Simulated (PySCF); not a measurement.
## A series of derivatives of [SiH3]O[SiH2][SiH3]

Parent skeleton `[SiH3:1][O:2][SiH2:3][SiH3:4]`; one hydrogen on atom 1 is replaced by X. Hydrogens on one atom are averaged.

- GIAO PBE0/pcSseg-1 shieldings
- geometry from PBE0-D3(BJ)/def2-SVP
- code: PySCF 2.14.0 with density-fitted response routines
- no relativistic terms, in vacuum, one computed conformer, equivalent nuclei averaged

δ = σ(ref) − σ, references computed at the same level: TMS for ²⁹Si (351.99 ppm) and ¹H (31.27 ppm); ¹⁷O (334.56 ppm) against H2O.

Parent (X = H): Si1 -35.8, O2 -6.7, Si3 -20.2, Si4 -110.1, H(Si1) 4.95, H(Si3) 5.46, H(Si4) 3.56 ppm. Effects are Δδ = δ(X) − δ(H), positive for deshielding.

Q: Give Δδ (ppm) for X = CONMe2, allyl, COCH3, B(OH)2, 4-pyridyl.

A: 
```csv
X,SMILES,Si1,O2,Si3,Si4,H(Si1),H(Si3),H(Si4)
CONMe2,CN(C)C(=O)[SiH2]O[SiH2][SiH3],-20.8,+38.6,-2.5,+0.9,-0.24,+0.02,+0.04
allyl,C=CC[SiH2]O[SiH2][SiH3],+14.0,+14.2,-7.0,+7.3,-0.02,+0.00,+0.01
COCH3,CC(=O)[SiH2]O[SiH2][SiH3],-12.6,+2.2,+2.4,+6.2,+0.05,+0.07,-0.12
B(OH)2,OB(O)[SiH2]O[SiH2][SiH3],+9.7,-0.4,+3.8,+2.9,+0.02,-0.02,-0.04
4-pyridyl,[SiH3][SiH2]O[SiH2]c1ccncc1,+18.3,+25.8,-2.0,+3.0,+0.40,-0.11,-1.07
```

Q: Which position responds most, and to which substituents?

A: Si1: from -20.8 ppm with CONMe2 to +18.3 ppm with 4-pyridyl.

Unscaled 17O shifts of doubly bonded oxygen tend to come out too high, by tens of ppm or more. Experimental scales use liquid or dissolved standards, which lie at an offset from isolated H2O (liquid H2O: subtract about 36 ppm).

Run times: 6 timed runs behind this (PBE0/pcSseg-1 NMR shielding; inputs of 12 to 22 atoms) needed 13 to 68 s of wall time each (median 32 s), on one thread of Arm Neoverse V1 or Arm Neoverse V2 (where recorded). Some hosts were shared, so the times are rough.
